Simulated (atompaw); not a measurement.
Before and after: PAW (atompaw) potential for americium (Am)

atompaw 4.2.0.5 input, output lines left out:

```
Am 95
GGA-PBE scalarrelativistic loggrid 2001 logderivrange -6 5 276
7 7 6 5 0 0
7 0 1.5
7 1 0.5
6 2 0
5 3 7
0 0 0
c
c
c
c
c
v
v
c
c
c
c
v
v
c
c
c
v
c
v
3
3.00 2.80 2.30 2.00
n
n
y
3
n
y
0.65
n
bloechl besselshape
4 -0.5 troulliermartins
```

Change: local potential troulliermartins scheme with l = 4 at -0.5 Ry, radius 2.54 bohr.

Cutoffs: the cutoffs (Ry, on a coarse ladder) from which the occupation-weighted sum of valence levels, in a spherical-Bessel basis at the reference potential, stays within 10 and 1 mRy of its value at 400 Ry; they do not see the model core or the augmentation charge, which bear on the density cutoff.

Q: What does the change do?

A: The potential gets softer (45 Ry and 55 Ry → 35 Ry and 45 Ry); the range in which the s phases agree widens (upper end 0.4 → 1.6); neither file shows a bound ghost.

```tsv
quantity	base	changed
cutoff, loose	45 Ry	35 Ry
cutoff, tight	55 Ry	45 Ry
loose cutoff by channel (10 mRy a level)	s 30 Ry, p 25 Ry, f 35 Ry	s 15 Ry, p 18 Ry, f 30 Ry
bound ghosts	none	none
s: phases at 3.01 bohr within 0.05 rad from the reference energy up to (Ry; the scan ends near 5)	0.4	1.6
p: phases at 3.01 bohr within 0.05 rad from the reference energy up to (Ry; the scan ends near 5)	1.0	1.2
d: phases at 3.01 bohr within 0.05 rad from the reference energy up to (Ry; the scan ends near 5)	to the end of the scan	to the end of the scan
f: phases at 3.01 bohr within 0.05 rad from the reference energy up to (Ry; the scan ends near 5)	5.0	4.8
lowest overlap eigenvalue by channel	s 0.20, p 0.37, d 0.54, f 1.00	s 0.34, p 0.54, d 0.67, f 1.00
```

 The cutoffs see the waves, projectors and local potential, not the compensation charge or the core.

Timing: of two timed runs behind this, the shorter took 11 s of wall time and the longer 13 s, on one thread (processor not recorded).
